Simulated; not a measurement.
Ideal-gas functions of FH$_{3}$O$_{2}$SSi (`O[Si](O)(F)S`) at 400 K and 1 bar, from a frequency run at PBE0-D4/def2-TZVP.

Molar mass 114.17 g/mol, point group C1 (symmetry number 1), electronic degeneracy 1, moments of inertia 126.528, 213.366, 214.946 u Å². Harmonic wavenumbers (cm⁻¹, unscaled): 63, 171, 201, 234, 297, 327, 345, 348, 539, 741, 793, 823, 880, 960, 1007, 2713, 3911, 3923.

Use S(trans) = R[1.5 ln M + 2.5 ln T − 1.1517]; rotational temperatures θ = 24.2544 K / I; S(rot) = R[ln(√π/σ · √(T³/θAθBθC)) + 1.5]; for each mode x = 1.438777 ν̃/T, S = R[x/(eˣ − 1) − ln(1 − e⁻ˣ)] and H = RT x/(eˣ − 1); 1 cm⁻¹ = 0.0119627 kJ/mol; R = 8.31446 J/(mol·K).

Question: By hand: the entropy, in J/(mol·K).

Answer: Translation 174.1. Rotation: θ = 0.1917, 0.1137, 0.1128 K, giving 116.9. Vibration, mode by mode: 20.68, 12.49, 11.19, 9.99, 8.15, 7.43, 7.03, 6.97, 4.00, 2.26, 1.95, 1.79, 1.52, 1.21, 1.05, 0.01, 0.00, 0.00, in all 97.7. Electronic 0.0. Sum 388.7 J/(mol·K).

Question: By hand: H − E and G − E in kJ/mol, counted from the electronic energy.

Answer: Zero-point energy ½ × 18276 × 0.0119627 = 109.3; thermal vibration 20.7; translation, rotation and pV give 4 RT = 13.3. H − E = 143.3 kJ/mol, and G − E = 143.3 − 400 × 388.7/1000 = -12.2 kJ/mol.

Vibration gives 25 % of the entropy, 20.7 J/(mol·K) of it from the mode under 150 cm⁻¹: soft modes count most, and the harmonic formula is weakest for them. The sum counts one conformer and one mirror image; others add a mixing term.

Wall times of runs on this molecule (8 atoms): PBE0-D4/def2-TZVP relaxation, 18 s; PBE0-D4/def2-TZVP vibrational analysis, 75 s. They ran on 4 threads of Arm Neoverse V2. The hosts were shared, so the times are rough. The program was a development build.
